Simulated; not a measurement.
The same group exchange along the group V, Nb, Ta.

Program: an electronic-structure code. Geometries: PBE0-D4/def2-TZVP. ΔE: electronic, gas phase. CCSD(T)/CBS is the MP2 limit (def2-TZVPP, def2-QZVPP) plus CCSD(T) − MP2 in def2-TZVPP, frozen cores. Functionals use def2-TZVPP. B3LYP here is the variant with VWN-RPA as its local correlation; programs differ in this. def2 core potentials past Kr. For Nb, Ta, V outer-core shells are correlated without core-valence functions, which leaves a few kJ/mol of doubt a bond. Scalar relativity is left out up to krypton. One conformer a species, not always the lowest.

```tsv
reaction	r2SCAN-D4 (kJ/mol)	B3LYP-D4 (kJ/mol)	ωB97X-V (kJ/mol)	CCSD(T)/CBS(def2) (kJ/mol)
`[NH]=[V]([NH2])([OH])[F]` + `FC(F)(F)F` → `[NH]=[V]([NH2])([F])[F]` + `OC(F)(F)F`	-41	-41	-43	-35
`[NH]=[Nb]([NH2])([OH])[F]` + `FC(F)(F)F` → `[NH]=[Nb]([NH2])([F])[F]` + `OC(F)(F)F`	-45	-45	-47	-42
`[NH]=[Ta]([NH2])([OH])[F]` + `FC(F)(F)F` → `[NH]=[Ta]([NH2])([F])[F]` + `OC(F)(F)F`	-43	-43	-44	-39
```

Largest T1 diagnostic: 0.030, for `[NH]=[V]([NH2])([OH])[F]`, so its coupled-cluster energy is less sure.

Wall times of runs on species here (5 to 9 atoms): PBE0-D4/def2-TZVPP single point (8 runs), 1.6 to 4.3 s each; CCSD(T)/def2-TZVPP single point (8 runs), 16 s to 6.9 min each. They ran on 2 to 4 threads of various Arm Neoverse processors (where recorded). Some hosts were shared, and the program was a development build.
